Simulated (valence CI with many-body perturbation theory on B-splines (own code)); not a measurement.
## E1 line list for Th LXXVII

Method: valence CI with perturbative core correlation (CI+MBPT): four valence electrons over a frozen Dirac-Fock core [Ne], a basis of 11 s, 11 p, 10 d, 8 f, 5 g, 2 h functions for each j, with the one-electron correlation potential Σ1, the two-electron term Σ2, the three-electron term Σ3, Breit, model QED; selected CI, second order for the rest, scaled by the run's own slope (own B-spline code, finite nucleus).

The last digits are not significant, and no measured levels were compared; by estimate large intervals hold to a few tenths of a per cent, small ones and those within an open d or f shell to about a per cent. Among the levels kept, up to 600 cm⁻¹ of a level comes from second order outside the variational space, and about a tenth of that is noise between levels of different J, which matters for small intervals.

Lines 101 to 150 of 552 in falling wavelength, among levels below 30076 × 10³ cm⁻¹, chosen from the strongest by gf and those to the six lowest levels. Wavelengths and rates use the calculated energies. Electric multipoles are in the length gauge, E1 and E2 with the static RPA response of the core. Weak lines are less certain than strong ones. Lines between different terms over intervals too small for the method are left out, as are lines whose strength nearly cancels. The highest levels of a list are the least certain.

Levels are named by their leading jj configuration (3d3/2^4 stands for four electrons in 3d with j = 3/2), which in mixed levels can hold well under half, so a name can repeat and another be missing. Letters in brackets count levels of one name in rising energy.

| λ vac (Å) | Upper | Lower | A (s⁻¹) | S (a.u.) with core polarisation | S without |
| --- | --- | --- | --- | --- | --- |
| 25.59 | (3p1/2^2 3d5/2^2) J=2 | (3p1/2^2 3p3/2 3d5/2) J=1 | 2.42e+11 | 9.99e-03 | 1.01e-02 |
| 25.58 | (3s^2 3d5/2^2) J=2 | (3s^2 3p3/2 3d5/2) J=1 | 4.33e+11 | 1.79e-02 | 1.81e-02 |
| 25.52 | (3s 3p3/2^2 3d5/2) J=1 [a] | (3s 3p3/2^3) J=2 | 4.68e+11 | 1.15e-02 | 1.16e-02 |
| 25.51 | (3s^2 3d5/2^2) J=4 | (3s^2 3p3/2 3d5/2) J=3 | 1.15e+12 | 8.47e-02 | 8.56e-02 |
| 25.48 | (3p1/2^2 3d5/2^2) J=4 | (3p1/2^2 3p3/2 3d5/2) J=3 | 5.90e+11 | 4.33e-02 | 4.38e-02 |
| 25.47 | (3s 3p3/2^2 3d5/2) J=3 [a] | (3s 3p3/2^3) J=2 | 2.25e+11 | 1.29e-02 | 1.30e-02 |
| 25.43 | (3p1/2^2 3d3/2 3d5/2) J=4 | (3s 3p1/2 3d3/2^2) J=3 | 1.82e+11 | 1.33e-02 | 1.35e-02 |
| 25.43 | (3p1/2^2 3d3/2 3d5/2) J=3 | (3s 3p1/2 3d3/2^2) J=2 [b] | 1.68e+11 | 9.55e-03 | 9.64e-03 |
| 25.41 | (3s 3p1/2 3d5/2^2) J=1 [a] | (3s 3p1/2 3p3/2 3d5/2) J=0 | 2.53e+11 | 6.14e-03 | 6.21e-03 |
| 25.38 | (3s 3p1/2 3d5/2^2) J=2 [b] | (3s 3p1/2 3p3/2 3d5/2) J=3 [d] | 1.73e+11 | 6.96e-03 | 7.03e-03 |
| 25.38 | (3s 3p1/2 3d3/2 3d5/2) J=4 [b] | (3s 3p1/2 3p3/2 3d3/2) J=3 [b] | 1.75e+11 | 1.27e-02 | 1.28e-02 |
| 25.37 | (3s 3p1/2 3d5/2^2) J=2 [b] | (3s 3p1/2 3p3/2 3d5/2) J=2 [c] | 1.39e+11 | 5.62e-03 | 5.67e-03 |
| 25.36 | (3s 3p1/2 3d3/2 3d5/2) J=1 [b] | (3s 3p1/2 3p3/2 3d3/2) J=1 [c] | 4.77e+11 | 1.15e-02 | 1.16e-02 |
| 25.33 | (3s 3p1/2 3d3/2 3d5/2) J=2 [e] | (3s 3p1/2 3p3/2 3d3/2) J=1 [d] | 3.60e+11 | 1.45e-02 | 1.46e-02 |
| 25.33 | (3s 3p1/2 3d5/2^2) J=2 [b] | (3s 3p1/2 3p3/2 3d5/2) J=1 [c] | 1.79e+11 | 7.20e-03 | 7.27e-03 |
| 25.25 | (3s 3p1/2 3d5/2^2) J=1 [a] | (3s 3p1/2 3p3/2 3d5/2) J=1 [c] | 4.01e+11 | 9.56e-03 | 9.66e-03 |
| 25.15 | (3s^2 3p3/2 3d5/2) J=2 | (3s^2 3p3/2^2) J=2 | 5.16e+11 | 2.03e-02 | 2.05e-02 |
| 25.11 | (3s 3p1/2 3d5/2^2) J=4 [a] | (3s 3p1/2 3p3/2 3d5/2) J=3 [a] | 8.17e+11 | 5.75e-02 | 5.81e-02 |
| 25.11 | (3s 3p1/2 3d3/2 3d5/2) J=3 [d] | (3s 3p1/2 3p3/2 3d3/2) J=2 [d] | 4.85e+11 | 2.65e-02 | 2.68e-02 |
| 25.10 | (3s^2 3d3/2 3d5/2) J=3 | (3s^2 3p3/2 3d3/2) J=2 | 6.80e+11 | 3.71e-02 | 3.75e-02 |
| 25.08 | (3s 3p1/2 3d3/2 3d5/2) J=3 [b] | (3s 3p1/2 3p3/2 3d3/2) J=2 [b] | 3.50e+11 | 1.91e-02 | 1.93e-02 |
| 25.05 | (3s 3p1/2 3d3/2 3d5/2) J=3 [a] | (3s 3p1/2 3p3/2 3d3/2) J=3 [a] | 1.07e+11 | 5.82e-03 | 5.88e-03 |
| 25.01 | (3s 3p1/2 3d5/2^2) J=5 | (3s 3p1/2 3p3/2 3d5/2) J=4 [b] | 5.20e+11 | 4.42e-02 | 4.46e-02 |
| 25.00 | (3s 3p1/2^2 3d5/2) J=2 | (3s 3p1/2^2 3p3/2) J=1 | 5.02e+11 | 1.94e-02 | 1.95e-02 |
| 25.00 | (3s 3p1/2 3d5/2^2) J=2 [a] | (3s 3p1/2 3p3/2 3d5/2) J=1 [a] | 2.11e+11 | 8.12e-03 | 8.20e-03 |
| 24.99 | (3s 3p1/2 3p3/2 3d5/2) J=0 | (3s 3p1/2 3p3/2^2) J=1 [b] | 8.73e+11 | 6.73e-03 | 6.80e-03 |
| 24.92 | (3s^2 3p1/2 3d5/2) J=2 | (3s^2 3p1/2 3p3/2) J=2 | 1.10e+11 | 4.21e-03 | 4.26e-03 |
| 24.89 | (3s 3p1/2 3d3/2 3d5/2) J=2 [b] | (3p1/2^2 3p3/2^2) J=2 | 3.17e+11 | 1.21e-02 | 1.22e-02 |
| 24.87 | (3s 3p1/2 3d3/2 3d5/2) J=1 [c] | (3s 3p1/2 3p3/2 3d3/2) J=0 [b] | 2.89e+11 | 6.58e-03 | 6.65e-03 |
| 24.86 | (3s 3p3/2^2 3d5/2) J=1 [b] | (3s 3p3/2^3) J=1 | 9.70e+11 | 2.21e-02 | 2.23e-02 |
| 24.85 | (3s^2 3d5/2^2) J=2 | (3s^2 3p3/2 3d5/2) J=3 | 2.32e+11 | 8.76e-03 | 8.85e-03 |
| 24.83 | (3s 3p1/2 3d5/2^2) J=4 [b] | (3s 3p1/2 3p3/2 3d5/2) J=4 [c] | 3.38e+11 | 2.30e-02 | 2.32e-02 |
| 24.78 | (3s^2 3p1/2 3d5/2) J=3 | (3s^2 3p1/2 3p3/2) J=2 | 6.75e+11 | 3.55e-02 | 3.59e-02 |
| 24.78 | (3s 3p1/2 3p3/2 3d5/2) J=2 [a] | (3s 3p1/2 3p3/2^2) J=2 [a] | 5.09e+11 | 1.91e-02 | 1.93e-02 |
| 24.77 | (3s 3p1/2 3p3/2 3d5/2) J=3 [b] | (3s 3p1/2 3p3/2^2) J=3 | 5.49e+11 | 2.88e-02 | 2.91e-02 |
| 24.73 | (3p1/2^2 3d3/2 3d5/2) J=2 | (3p1/2^2 3p3/2 3d3/2) J=1 | 3.45e+11 | 1.29e-02 | 1.30e-02 |
| 24.67 | (3s 3p1/2 3d3/2 3d5/2) J=3 [c] | (3s 3p1/2 3p3/2 3d3/2) J=2 [c] | 6.66e+11 | 3.46e-02 | 3.49e-02 |
| 24.66 | (3s 3p1/2 3d5/2^2) J=4 [b] | (3s 3p1/2 3p3/2 3d5/2) J=3 [c] | 8.10e+10 | 5.39e-03 | 5.45e-03 |
| 24.64 | (3s 3p1/2 3d3/2 3d5/2) J=1 [c] | (3s 3p1/2 3p3/2 3d3/2) J=1 [d] | 2.73e+11 | 6.04e-03 | 6.10e-03 |
| 24.62 | (3s 3p1/2 3d5/2^2) J=1 [b] | (3s 3p1/2 3p3/2 3d5/2) J=2 [d] | 5.94e+11 | 1.31e-02 | 1.33e-02 |
| 24.61 | (3s 3p1/2 3d3/2 3d5/2) J=2 [c] | (3s 3p1/2 3p3/2 3d3/2) J=2 [b] | 4.06e+11 | 1.49e-02 | 1.51e-02 |
| 24.56 | (3s 3p1/2 3d3/2 3d5/2) J=2 [a] | (3s 3p1/2 3p3/2 3d3/2) J=1 [a] | 2.39e+11 | 8.73e-03 | 8.82e-03 |
| 24.53 | (3s 3p1/2 3d5/2^2) J=2 [b] | (3s 3p1/2 3p3/2 3d5/2) J=1 [b] | 1.96e+11 | 7.15e-03 | 7.22e-03 |
| 24.52 | (3p1/2^2 3p3/2 3d5/2) J=1 | (3p1/2^2 3p3/2^2) J=0 | 5.63e+11 | 1.23e-02 | 1.24e-02 |
| 24.52 | (3s 3p1/2 3p3/2 3d5/2) J=4 [b] | (3s 3p1/2 3p3/2^2) J=3 | 5.03e+11 | 3.30e-02 | 3.33e-02 |
| 24.48 | (3s 3p1/2 3d5/2^2) J=3 [b] | (3s 3p1/2 3p3/2 3d5/2) J=3 [c] | 2.23e+11 | 1.13e-02 | 1.14e-02 |
| 24.48 | (3s 3p1/2 3p3/2 3d5/2) J=2 [d] | (3s 3p1/2 3p3/2^2) J=1 [b] | 9.25e+11 | 3.35e-02 | 3.38e-02 |
| 24.48 | (3s^2 3d3/2 3d5/2) J=2 | (3s^2 3p3/2 3d3/2) J=2 | 3.25e+11 | 1.17e-02 | 1.19e-02 |
| 24.47 | (3s^2 3d3/2 3d5/2) J=3 | (3s^2 3p3/2 3d3/2) J=3 | 1.10e+11 | 5.57e-03 | 5.62e-03 |
| 24.46 | (3s^2 3p3/2 3d5/2) J=1 | (3s^2 3p3/2^2) J=0 | 8.54e+11 | 1.85e-02 | 1.87e-02 |

The run behind this needed 3.5 min (wall time) on one thread of Arm Neoverse N1. The host was shared, so the time is rough.
